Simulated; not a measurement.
Reaction (substitution at a C–N bond): `NC(F)O[SiH3]` + `C=N` → `C=NC(F)O[SiH3]` + NH₃

Computed with an electronic-structure code on PBE0-D4/def2-TZVP structures; ΔE is electronic, products minus reactants. CCSD(T)/CBS is the MP2 limit (def2-TZVPP, def2-QZVPP) plus CCSD(T) − MP2 in def2-TZVPP, frozen cores. This one scheme is used for every species. Functionals use def2-TZVPP. Each species was taken in one conformer, which may not be the lowest.

Q: Is it downhill or uphill in electronic energy at CCSD(T)/CBS, and by how much? (Estimate.)

A: the program gave: Downhill: ΔE = -1.5 kcal/mol.

Q: What do these levels give: r2SCAN-D4, PBE0-D4, ωB97X-V, r2SCAN, MP2/def2-TZVPP, CCSD/def2-TZVPP, CCSD(T)/def2-TZVPP, HF/def2-QZVPP, MP2/def2-QZVPP, SCS-MP2/def2-QZVPP, HF/CBS(def2), CCSD/CBS(def2)? (An estimate is asked.)

A: Computed: r2SCAN-D4 -1.3, PBE0-D4 -1.4, ωB97X-V -0.8, r2SCAN -1.0, MP2/def2-TZVPP -1.8, CCSD/def2-TZVPP -0.8, CCSD(T)/def2-TZVPP -1.2, HF/def2-QZVPP 0.7, MP2/def2-QZVPP -2.0, SCS-MP2/def2-QZVPP -1.3, HF/CBS(def2) 0.7, CCSD/CBS(def2) -1.1 kcal/mol.

Largest T1 diagnostic among the species: 0.013.

In def2-TZVPP, CCSD(T) changes the Hartree–Fock value by −2.0 kcal/mol (the triples alone add −0.4 kcal/mol) and MP2 changes it by −2.6 kcal/mol. The D4 term adds −1.3 kcal/mol with B3LYP and −0.7 kcal/mol with PBE0; it sums over pairs of atoms, weighted by their polarisabilities, and B3LYP, whose exchange is more repulsive, gets the larger term.

B3LYP here is the variant with VWN-RPA as its local correlation; programs differ in this.

Wall-clock times of runs on species here (4 to 12 atoms): PBE0-D4/def2-TZVPP single point (4 runs), 0.46 to 3.7 s each; wB97X-V/def2-TZVPP single point (4 runs), 1.9 to 9.5 s each; PBE0-D4/def2-TZVP relaxation (4 runs), 2.4 to 67 s each; CCSD(T)/def2-TZVPP single point (4 runs), 1.6 s to 5.7 min each. They ran on 2 to 4 threads of various AMD EPYC and Arm Neoverse processors (where recorded). Some hosts were shared, so the times are rough. The program was a development build.
